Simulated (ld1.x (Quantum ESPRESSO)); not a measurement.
**Cl: PAW pseudisation with LDA (PZ), scalar-relativistic reference atom.**

chlorine (Cl), PAW, made with ld1.x (Quantum ESPRESSO) 7.5 (LDA (PZ), scalar-relativistic). Core [Ne], reference 3s2 3p3 (charge +2). Waves: 3s (bound): rcut 1.10, rcutus 1.20 bohr; 3s channel at -2.95 Ry: rcut 1.10, rcutus 1.20 bohr; 3p (bound): rcut 0.75, rcutus 0.90 bohr; 3p channel at 0.05 Ry: rcut 0.75, rcutus 0.90 bohr. Local part: all-electron potential smoothed inside 0.95 bohr (lloc = -1). Core correction: Bessel-smoothed model core, default radius (core density twice the valence density). Augmentation charge: PSQ, inside the norm-conserving radii.

All-electron outer shells of the reference configuration (LDA (PZ), scalar-relativistic, ld1.x):

```tsv
shell	level (eV)	outermost node (bohr)	outermost maximum (bohr)
3s	-44.87	0.55	1.24
3p	-31.77	0.53	1.34
```

(1) Does the generator finish with these settings?

Answers

(1) No. ld1.x (Quantum ESPRESSO) 7.5 stopped with "run_pseudo: Errors in PS-KS equation": the pseudo-atom solver did not find the valence states with the expected number of nodes, which is the usual sign of a ghost state. Before that it printed "Warning: n=2, l=1 expected 0 nodes, found 1".

Time and hardware: the calculation behind this lasted 0.32 s of wall time on one thread (processor not recorded).
